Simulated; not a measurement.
A set of 12 reactions (group exchange), with CCSD(T)/CBS values in kJ/mol:

| reaction | ΔE |
| --- | --- |
| `N[SiH](N)N` + `NCS` → `N[SiH](N)S` + `NCN` | 4.5 |
| `C=[C](O)[GaH2]` + `[F][GaH2]` → `C=[C]([GaH2])[GaH][F]` + H₂O | -80.0 |
| `F[SiH]([SeH])O[SiH3]` + `B1CO1` → `[SeH]C1BO1` + `F[SiH2]O[SiH3]` | 104.5 |
| `O/C=C/[SiH2]O` + `O[SiH3]` → `O[SiH2]/C=C\[SiH2]O` + H₂O | -62.0 |
| `[SiH3][SiH2][TeH]` + `BC=C` → `C=CB[SiH2][SiH3]` + H₂Te | 73.7 |
| `CC(C)(C)[NH][Zr]([F])([F])[F]` + `C#C` → `C#[C][Zr]([F])([F])[F]` + `CC(C)(C)N` | 52.0 |
| `CN(C)[SiH](C)C` + `BN(C)[SiH2]C` → `BN([SiH2]C)[SiH](C)C` + `CN(C)C` | -23.0 |
| `[F][GeH2][GaH2]` + `CC(C)CCl` → `[F][GeH2][CH2]Cl` + `C[CH](C)[GaH2]` | 49.8 |
| `F[CH2][SnH2][Cl]` + `C/C(F)=C\O` → `[CH3][SnH2][CH2]F` + `O/C=C(/F)Cl` | 140.9 |
| `[SH][InH][SH]` + `CCC(=O)N(C)C` → `C[N](C)[InH][SH]` + `CCC(=O)S` | 120.9 |
| `C[C](=N)[SnH3]` + `CO[SiH2]C` → `CO[SiH2][SnH3]` + `CC(C)=N` | -19.4 |
| `C[N](C)[GaH2]` + `[CH3][GeH2][CH3]` → `[CH3][GeH]([CH3])[CH3]` + `C[NH][GaH2]` | -58.1 |

Isolated molecules relaxed with PBE0-D4/def2-TZVP; ΔE leaves out vibrations. CBS: MP2 limit from def2 TZ/QZ plus the TZ coupled-cluster correction, frozen cores. This one scheme is used for every species. Double bonds are as drawn, so ΔE can hold a change between cis and trans. DFT in def2-TZVPP. B3LYP here is the variant with VWN-RPA as its local correlation; programs differ in this. def2 core potentials past Kr. For Ga, Ge, In, Se, Sn, Te, Zr outer-core shells are correlated without core-valence functions, which leaves a few kJ/mol of doubt a bond. Scalar relativity is left out up to krypton. One conformer a species, not always the lowest.

Task: Give the mean, mean absolute and largest difference (level minus CCSD(T)/CBS, kJ/mol) for: r2SCAN-D4, PBE0-D4, B3LYP-D4, ωB97M-V, B2PLYP, PBE, r2SCAN, PBE0, B3LYP, MP2/def2-TZVPP, CCSD(T)/def2-TZVPP, MP2/def2-QZVPP, HF/CBS(def2), MP2/CBS(def2). (Estimate.)

Result: the program gave:
| level | mean | mean absolute | largest |
| --- | --- | --- | --- |
| r2SCAN-D4 | 2.9 | 7.0 | 24.0 |
| PBE0-D4 | 2.5 | 8.0 | 19.2 |
| B3LYP-D4 | 3.2 | 5.9 | 19.8 |
| ωB97M-V | 3.3 | 5.0 | 19.0 |
| B2PLYP | 2.6 | 5.8 | 16.5 |
| PBE | 1.4 | 11.2 | 30.7 |
| r2SCAN | 3.0 | 7.4 | 25.1 |
| PBE0 | 3.0 | 9.6 | 23.6 |
| B3LYP | 4.1 | 9.7 | 27.7 |
| MP2/def2-TZVPP | -0.5 | 2.8 | -6.0 |
| CCSD(T)/def2-TZVPP | -0.4 | 3.5 | -8.7 |
| MP2/def2-QZVPP | -0.2 | 3.0 | 9.0 |
| HF/CBS(def2) | 8.6 | 13.7 | 32.6 |
| MP2/CBS(def2) | -0.1 | 3.7 | 12.5 |

The largest T1 diagnostic in the set is 0.017, for `C#[C][Zr]([F])([F])[F]` (customary mark 0.02).

CCSD(T)/CBS is a level of theory with its own doubt, and the functionals carry their triple-zeta basis error, so these figures describe this set and don't rank the functionals.

Wall-clock times of runs on species here (3 to 21 atoms): PBE0-D4/def2-TZVPP single point (47 runs), 0.2 to 51 s each on 2 to 5 threads, plus one NVIDIA H100 GPU for 6 of the runs; B97M-V/def2-TZVPP single point (37 runs), 0.55 to 18 s each on 2 to 5 threads, plus one NVIDIA H100 GPU for 4 of the runs; MP2/def2-QZVPP single point (38 runs), 4.3 to 62 s each on 2 to 5 threads, plus one NVIDIA H100 GPU for 7 of the runs; PBE0-D4/def2-TZVP vibrational analysis (33 runs), 0.8 s to 5.1 min each on 2 to 4 threads, plus one NVIDIA H100 GPU for one of the runs. They ran on various AMD EPYC, Arm Neoverse and Intel Xeon processors (where recorded). Some hosts and some GPUs were shared, and the program was a development build.
